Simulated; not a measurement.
Clusters of 6 atoms, binary: PBE-D4/def2-TZVP single points on relaxed structures, gas phase. Each cluster is the lowest isomer that a short search found in that spin, judged at the geometry's level, and lower ones may exist. Core potentials for Mo, W, no spin–orbit coupling. HOMO and LUMO are taken over both spins. Binding counts from free atoms in the multiplicity of their measured ground term, without zero-point energy. Singlets are spin-restricted. A dash marks a value that wasn't run or was left out as unsound. The structures are stationary points that may keep the symmetry of their start. Remarks come from the PBE and PBE0 runs and from stability tests at other levels; not every state was tested.

```tsv
species	atoms	state	geometry	HOMO (eV)	LUMO (eV)	gap (eV)	binding per atom (eV)	lowest of the spins relaxed	point group (within 0.1 Å)	remarks
AlSi5	6	doublet	r2SCAN-D4/def2-SVP	-5.25	-4.31	0.94	3.42	–	Cs	–
P2S4⁺	6	doublet	PBE0-D4/def2-SVP	-11.31	-10.29	1.02	–	–	C2v	–
Ge5C	6	singlet	PBE-D4/def2-SVP	-5.49	-2.73	2.76	3.71	–	–	–
Si3Ge3	6	singlet	PBE0-D4/def2-SVP	-5.47	-3.35	2.12	3.46	–	Cs	restricted SCF unstable in HF
Li5Si	6	doublet	PBE-D4/def2-TZVP	-2.47	-2.05	0.42	1.45	–	–	–
Mo3P3	6	doublet	PBE0-D4/def2-SVP	-4.11	-3.60	0.51	3.55	doublet, of doublet/quartet	Cs	spin-contaminated (⟨S²⟩ up to 3.90) (quartet)
Al4B2	6	singlet	B3LYP-D4/def2-SVP	-4.80	-3.44	1.36	2.87	singlet, of singlet/triplet/quintet	Cs	–
Ge5Se	6	singlet	r2SCAN-D4/def2-SVP	-5.20	-3.36	1.83	3.18	–	–	–
B3W3	6	doublet	PBE-D4/def2-SVP	-4.04	-3.29	0.75	–	–	Cs	–
```

The gap (eV) runs from 0.42 (Li5Si) to 2.76 (Ge5C).

Timing: 35 of the runs behind this (inputs of 6 atoms) took 0.9 s to 8.9 min of wall time each (median 12 s), on 4 threads of various AMD EPYC, Arm Neoverse and Intel Xeon processors. Of these: PBE-D4/def2-TZVP single point (17 runs), 0.9 to 37 s each; PBE0-D4/def2-TZVP single point (9 runs), 2.4 to 96 s each; PBE-D4/def2-TZVP relaxation, 26 s; PBE0-D4/def2-SVP relaxation (3 runs), 12 s to 8.9 min each. Each time covers all that its run computed. The hosts were shared, so the times are rough. The program was a development build.
